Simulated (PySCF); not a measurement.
Isomers of C4H11F3N2Si.

All values: PBE0/pcSseg-1 (PySCF) at GFN2-xTB geometries, gas phase, one conformer each.

Question: Rank by the lowest IAO charge on any atom, lowest value first.
A. `[NH2:1][SiH2:2][NH:3][CH2:4][CH2:5][CH2:6][C:7]([F:8])([F:9])[F:10]` with H–N1–Si2–N3 -175° and 51°, N1–Si2–N3–C4 -176°, Si2–N3–C4–C5 140°, N3–C4–C5–C6 -57°, C4–C5–C6–C7 -81°
B. `[CH3:1][CH2:2][NH:3][SiH2:4][NH:5][CH2:6][C:7]([F:8])([F:9])[F:10]` with C1–C2–N3–Si4 -149°, C2–N3–Si4–N5 179°, N3–Si4–N5–C6 180°, Si4–N5–C6–C7 -145°
C. `[CH3:1][NH:2][Si@@H:3]([CH3:4])[NH:5][CH2:6][C:7]([F:8])([F:9])[F:10]` with C1–N2–Si3–C4 -59°, N2–Si3–N5–C6 -171°, Si3–N5–C6–C7 -74°
D. `[NH2:1][CH2:2][CH2:3][SiH2:4][NH:5][CH2:6][C:7]([F:8])([F:9])[F:10]` with H–N1–C2–C3 59° and -59°, N1–C2–C3–Si4 -179°, C2–C3–Si4–N5 58°, C3–Si4–N5–C6 -172°, Si4–N5–C6–C7 -81°
E. `[NH2:1][SiH:2]([NH2:3])[CH2:4][CH2:5][CH2:6][C:7]([F:8])([F:9])[F:10]` with H–N1–Si2–N3 163° and -59°, N1–Si2–N3–H 71° and -67°, N1–Si2–C4–C5 -176°, Si2–C4–C5–C6 180°, C4–C5–C6–C7 -178°

Answer: E (-0.862 e), A (-0.846 e), C (-0.757 e), B (-0.685 e), D (-0.669 e).

Question: Rank by HOMO–LUMO gap, highest first.
A. `[NH2:1][SiH2:2][CH2:3][CH2:4][NH:5][CH2:6][C:7]([F:8])([F:9])[F:10]` with H–N1–Si2–C3 -177° and 45°, N1–Si2–C3–C4 175°, Si2–C3–C4–N5 169°, C3–C4–N5–C6 68°, C4–N5–C6–C7 68°
B. `[CH3:1][NH:2][Si@@H:3]([CH3:4])[NH:5][CH2:6][C:7]([F:8])([F:9])[F:10]` with C1–N2–Si3–C4 -59°, N2–Si3–N5–C6 -171°, Si3–N5–C6–C7 -74°
C. `[CH3:1][C@H:2]([CH2:3][C:4]([F:5])([F:6])[F:7])[SiH:8]([NH2:9])[NH2:10]` with C1–C2–C3–C4 174°, C1–C2–Si8–N9 -30°, C2–Si8–N9–H -76° and 62°, C2–Si8–N10–H -53° and 172°
D. `[CH3:1][CH2:2][NH:3][Si@@H:4]([NH:5][CH3:6])[C:7]([F:8])([F:9])[F:10]` with C1–C2–N3–Si4 83°, C2–N3–Si4–N5 72°, N3–Si4–N5–C6 168°

Answer: C (8.28 eV), B (7.90 eV), A (7.70 eV), D (7.47 eV).

Question: Rank by the lowest Hirshfeld charge on any atom, lowest value first.
A. `[NH2:1][SiH:2]([NH2:3])[CH2:4][CH2:5][CH2:6][C:7]([F:8])([F:9])[F:10]` with H–N1–Si2–N3 163° and -59°, N1–Si2–N3–H 71° and -67°, N1–Si2–C4–C5 -176°, Si2–C4–C5–C6 180°, C4–C5–C6–C7 -178°
B. `[CH3:1][C:2]([CH3:3])([NH:4][SiH2:5][NH2:6])[C:7]([F:8])([F:9])[F:10]` with C1–C2–N4–Si5 151°, C2–N4–Si5–N6 -73°, N4–Si5–N6–H 175° and -49°
C. `[CH3:1][CH2:2][NH:3][SiH2:4][NH:5][CH2:6][C:7]([F:8])([F:9])[F:10]` with C1–C2–N3–Si4 -149°, C2–N3–Si4–N5 179°, N3–Si4–N5–C6 180°, Si4–N5–C6–C7 -145°

Answer: A (-0.330 e), B (-0.310 e), C (-0.248 e).

All values together:

```json
{"SMILES": "C[C@H](CC(F)(F)F)[SiH](N)N", "μ (D)": "2.28", "HOMO (eV)": "-7.19", "LUMO (eV)": "1.09", "lowest IAO charge (e)": "-0.850 (N)", "highest IAO charge (e)": "+1.132 (Si)", "lowest Hirshfeld charge (e)": "-0.321 (N)", "highest Hirshfeld charge (e)": "+0.393 (Si)"}
{"SMILES": "N[SiH2]CCNCC(F)(F)F", "μ (D)": "2.52", "HOMO (eV)": "-6.93", "LUMO (eV)": "0.77", "lowest IAO charge (e)": "-0.842 (N)", "highest IAO charge (e)": "+0.906 (Si)", "lowest Hirshfeld charge (e)": "-0.320 (N)", "highest Hirshfeld charge (e)": "+0.373 (Si)"}
{"SMILES": "NCC[SiH2]NCC(F)(F)F", "μ (D)": "1.23", "HOMO (eV)": "-6.71", "LUMO (eV)": "0.78", "lowest IAO charge (e)": "-0.669 (N)", "highest IAO charge (e)": "+0.880 (Si)", "lowest Hirshfeld charge (e)": "-0.244 (N)", "highest Hirshfeld charge (e)": "+0.361 (Si)"}
{"SMILES": "N[SiH2]NCCCC(F)(F)F", "μ (D)": "2.67", "HOMO (eV)": "-6.90", "LUMO (eV)": "0.83", "lowest IAO charge (e)": "-0.846 (N)", "highest IAO charge (e)": "+1.019 (Si)", "lowest Hirshfeld charge (e)": "-0.322 (N)", "highest Hirshfeld charge (e)": "+0.390 (Si)"}
{"SMILES": "CCN[SiH2]NCC(F)(F)F", "μ (D)": "2.48", "HOMO (eV)": "-6.91", "LUMO (eV)": "0.58", "lowest IAO charge (e)": "-0.685 (N)", "highest IAO charge (e)": "+1.029 (Si)", "lowest Hirshfeld charge (e)": "-0.248 (N)", "highest Hirshfeld charge (e)": "+0.391 (Si)"}
{"SMILES": "CC(C)(N[SiH2]N)C(F)(F)F", "μ (D)": "2.88", "HOMO (eV)": "-7.29", "LUMO (eV)": "1.08", "lowest IAO charge (e)": "-0.853 (N)", "highest IAO charge (e)": "+0.994 (Si)", "lowest Hirshfeld charge (e)": "-0.310 (N)", "highest Hirshfeld charge (e)": "+0.387 (Si)"}
{"SMILES": "CN[Si@@H](C)NCC(F)(F)F", "μ (D)": "2.64", "HOMO (eV)": "-6.73", "LUMO (eV)": "1.17", "lowest IAO charge (e)": "-0.757 (C)", "highest IAO charge (e)": "+1.124 (Si)", "lowest Hirshfeld charge (e)": "-0.248 (N)", "highest Hirshfeld charge (e)": "+0.405 (Si)"}
{"SMILES": "CCN[Si@@H](NC)C(F)(F)F", "μ (D)": "3.73", "HOMO (eV)": "-6.91", "LUMO (eV)": "0.56", "lowest IAO charge (e)": "-0.688 (N)", "highest IAO charge (e)": "+1.118 (Si)", "lowest Hirshfeld charge (e)": "-0.246 (N)", "highest Hirshfeld charge (e)": "+0.390 (Si)"}
{"SMILES": "N[SiH](N)CCCC(F)(F)F", "μ (D)": "4.19", "HOMO (eV)": "-7.30", "LUMO (eV)": "1.02", "lowest IAO charge (e)": "-0.862 (N)", "highest IAO charge (e)": "+1.139 (Si)", "lowest Hirshfeld charge (e)": "-0.330 (N)", "highest Hirshfeld charge (e)": "+0.415 (Si)"}
```

Conformers: `[CH3:1][C@H:2]([CH2:3][C:4]([F:5])([F:6])[F:7])[SiH:8]([NH2:9])[NH2:10]` with C1–C2–C3–C4 174°, C1–C2–Si8–N9 -30°, C2–Si8–N9–H -76° and 62°, C2–Si8–N10–H -53° and 172°; `[NH2:1][SiH2:2][CH2:3][CH2:4][NH:5][CH2:6][C:7]([F:8])([F:9])[F:10]` with H–N1–Si2–C3 -177° and 45°, N1–Si2–C3–C4 175°, Si2–C3–C4–N5 169°, C3–C4–N5–C6 68°, C4–N5–C6–C7 68°; `[NH2:1][CH2:2][CH2:3][SiH2:4][NH:5][CH2:6][C:7]([F:8])([F:9])[F:10]` with H–N1–C2–C3 59° and -59°, N1–C2–C3–Si4 -179°, C2–C3–Si4–N5 58°, C3–Si4–N5–C6 -172°, Si4–N5–C6–C7 -81°; `[NH2:1][SiH2:2][NH:3][CH2:4][CH2:5][CH2:6][C:7]([F:8])([F:9])[F:10]` with H–N1–Si2–N3 -175° and 51°, N1–Si2–N3–C4 -176°, Si2–N3–C4–C5 140°, N3–C4–C5–C6 -57°, C4–C5–C6–C7 -81°; `[CH3:1][CH2:2][NH:3][SiH2:4][NH:5][CH2:6][C:7]([F:8])([F:9])[F:10]` with C1–C2–N3–Si4 -149°, C2–N3–Si4–N5 179°, N3–Si4–N5–C6 180°, Si4–N5–C6–C7 -145°; `[CH3:1][C:2]([CH3:3])([NH:4][SiH2:5][NH2:6])[C:7]([F:8])([F:9])[F:10]` with C1–C2–N4–Si5 151°, C2–N4–Si5–N6 -73°, N4–Si5–N6–H 175° and -49°; `[CH3:1][NH:2][Si@@H:3]([CH3:4])[NH:5][CH2:6][C:7]([F:8])([F:9])[F:10]` with C1–N2–Si3–C4 -59°, N2–Si3–N5–C6 -171°, Si3–N5–C6–C7 -74°; `[CH3:1][CH2:2][NH:3][Si@@H:4]([NH:5][CH3:6])[C:7]([F:8])([F:9])[F:10]` with C1–C2–N3–Si4 83°, C2–N3–Si4–N5 72°, N3–Si4–N5–C6 168°; `[NH2:1][SiH:2]([NH2:3])[CH2:4][CH2:5][CH2:6][C:7]([F:8])([F:9])[F:10]` with H–N1–Si2–N3 163° and -59°, N1–Si2–N3–H 71° and -67°, N1–Si2–C4–C5 -176°, Si2–C4–C5–C6 180°, C4–C5–C6–C7 -178°.

Time and hardware: 9 timed runs behind this (PBE0/pcSseg-1 NMR shielding; inputs of 21 atoms) took 69 to 96 s of wall time each (median 75 s), on one thread of Intel Xeon Platinum 8259CL. The hosts were shared, so the times are rough.
